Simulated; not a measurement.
Reaction (ligand exchange at the Sn–O bond): `C[O][Sn]([NH2])([F])[F]` + H₂Se → `[NH2][Sn]([F])([F])[SeH]` + CH₃OH

Isolated molecules relaxed with PBE0-D4/def2-TZVP; ΔE leaves out vibrations. CCSD(T)/CBS is the MP2 limit (def2-TZVPP, def2-QZVPP) plus CCSD(T) − MP2 in def2-TZVPP, frozen cores. This one scheme is used for every species. DFT in def2-TZVPP. HSE06 is defined as in plane-wave codes. def2 core potentials past Kr. For Se, Sn outer-core shells are correlated without core-valence functions, which leaves a few kJ/mol of doubt a bond. Scalar relativity is left out up to krypton. One conformer a species, not always the lowest.

`C[O][Sn]([NH2])([F])[F]`:

```xyz
11

C     0.674    1.660   -1.137
O     0.629    0.260   -0.911
Sn   -0.494   -0.486    0.464
N    -0.152   -2.420    0.743
F    -2.333   -0.277    0.022
F    -0.275    0.642    1.992
H    -0.265    2.030   -1.562
H     1.474    1.843   -1.857
H     0.894    2.220   -0.223
H     0.735   -2.609    1.193
H    -0.887   -2.865    1.278
```

H₂Se:

Z-matrix (Å, degrees):
```
Se
H 1 1.467
H 1 1.467 2 91.2
```

`[NH2][Sn]([F])([F])[SeH]`:

```xyz
8

N    -0.535    1.439   -0.778
Sn   -0.136   -0.341    0.022
F     1.183   -1.358   -0.923
F    -1.724   -1.347   -0.290
Se    0.568   -0.294    2.402
H    -1.052    1.364   -1.647
H     0.286    2.010   -0.935
H     1.411   -1.473    2.149
```

CH₃OH:

```xyz
6

C     0.014    0.297    0.196
O    -0.328   -1.032   -0.122
H    -0.400    0.506    1.183
H    -0.411    1.019   -0.512
H     1.100    0.449    0.243
H     0.025   -1.239   -0.989
```

**Question.** Is it downhill or uphill in electronic energy at CCSD(T)/CBS, and by how much? (Best estimate.)

**Answer.** The calculation gave: Downhill: ΔE = -60.6 kJ/mol.

**Question.** What do these levels give: BLYP-D4, HSE06-D4, revPBE, BHLYP, HF/def2-SVP, CCSD/def2-SVP? (Estimate.)

**Answer.** Computed: BLYP-D4 -59.1, HSE06-D4 -70.4, revPBE -66.5, BHLYP -63.3, HF/def2-SVP -64.2, CCSD/def2-SVP -53.9 kJ/mol.

Largest T1 diagnostic among the species: 0.014.

From BLYP to BHLYP (50 % exact exchange), in def2-TZVPP and without D4, ΔE moves by −3.8 kJ/mol. Leaving LDA and LC-ωPBE aside and taking each functional with its dispersion term where it has one, the values, not all of them listed here, spread over 15.6 kJ/mol, from HSE06-D4 to B97M-V.

Wall-clock times of runs on species here (3 to 11 atoms): BLYP-D4/def2-TZVPP single point (4 runs), 0.5 to 3.5 s each on 2 to 4 threads; PBE0-D4/def2-TZVPP single point (4 runs), 0.56 to 5.5 s each on 2 to 4 threads; B97M-V/def2-TZVPP single point (4 runs), 2.3 to 15 s each on 2 to 4 threads; MP2/def2-QZVPP single point (2 runs), 7.5 to 8 s each on 2 to 4 threads, plus one NVIDIA H100 GPU for one of the runs; PBE0-D4/def2-TZVP relaxation (4 runs), 3.7 to 48 s each on 2 to 4 threads, plus one NVIDIA H100 GPU for one of the runs; CCSD(T)/def2-QZVPP single point (2 runs), 7.5 to 87 s each on 2 threads. They ran on AMD EPYC 7R13 or AMD EPYC 9R45 (where recorded). Some hosts and some GPUs were shared, and the program was a development build.
